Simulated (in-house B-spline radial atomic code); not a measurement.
# HSE06 excitations of Sg VII (Sg6+)

Method: HSE06. Computed with an all-electron radial atomic-structure program (B-spline basis): linear response of the closed shell [Rn] 5f14 with the functional's adiabatic kernel; scalar-relativistic (spin-free one-electron X2C), finite nucleus, no spin-orbit coupling, no double excitations, S, P, D and F terms only; shells from n = 4 respond. Only terms of natural parity with L up to 3 were computed.

Spin-orbit coupling is strong here, so these LS terms don't match observed levels.

Command:
```bash
python run_td.py task.json out
```
Settings (radii: box in bohr, nucleus in fm):
```
Z                        106
electrons                100
configuration            [Rn] 5f14
hamiltonian              x2c
method                   hse06
box_radius               14.35
rms_radius               5.96664
intervals                69
```

Time taken, with all properties: 8.9 s on 1 thread of Intel(R) Xeon(R) Platinum 8259CL CPU @ 2.50GHz (Skylake/Cascade Lake), with other jobs on the host.

The lowest states, in the order of their Tamm-Dancoff energies; the method's threshold (minus the highest occupied level) is 101.42 eV. Labels give the largest channel, * marks a mixed state, and oscillator strengths are full-response dipole values. Semilocal kernels can invert the small singlet-triplet splittings of Rydberg terms. Energies in eV:

| state | full response | Tamm-Dancoff | oscillator strength |
| --- | --- | --- | --- |
| 5f → 6d 3P | 33.83 | 33.90 | - |
| 5f → 6d 3F | 34.66 | 34.70 | - |
| 5f → 6d 1F | ? | ? | - |
| 5f → 6d 1P | 36.59 | 36.78 | 0.229 |
| 5f → 7s 3F | 39.81 | 39.81 | - |
| 5f → 7s 1F | 40.05 | 40.05 | - |
| 6p → 6d 3P | ? | ? | - |
| 6p → 6d 3F | 43.06 | 43.13 | - |
| 6p → 6d 1F | 44.99 | 45.03 | - |
| 6p → 7s 3P | 48.64 | 48.65 | - |
| 6p → 7s 1P* | 48.78 | 48.97 | 0.0968 |

Where does 5f → 6d 1F lie?

At 35.47 eV in full response, 35.48 eV in Tamm-Dancoff.

Where does 6p → 6d 3P lie?

At 42.49 eV in full response, 42.56 eV in Tamm-Dancoff.

How large is the singlet-triplet splitting of 5f → 6d (F terms) in Tamm-Dancoff?

0.784 eV, from the unrounded values.

What polarisabilities and dispersion coefficient does the method give?

Dipole 2.934 bohr³, quadrupole 3.754 bohr⁵, C6 16.26 hartree·bohr⁶ for two such species.
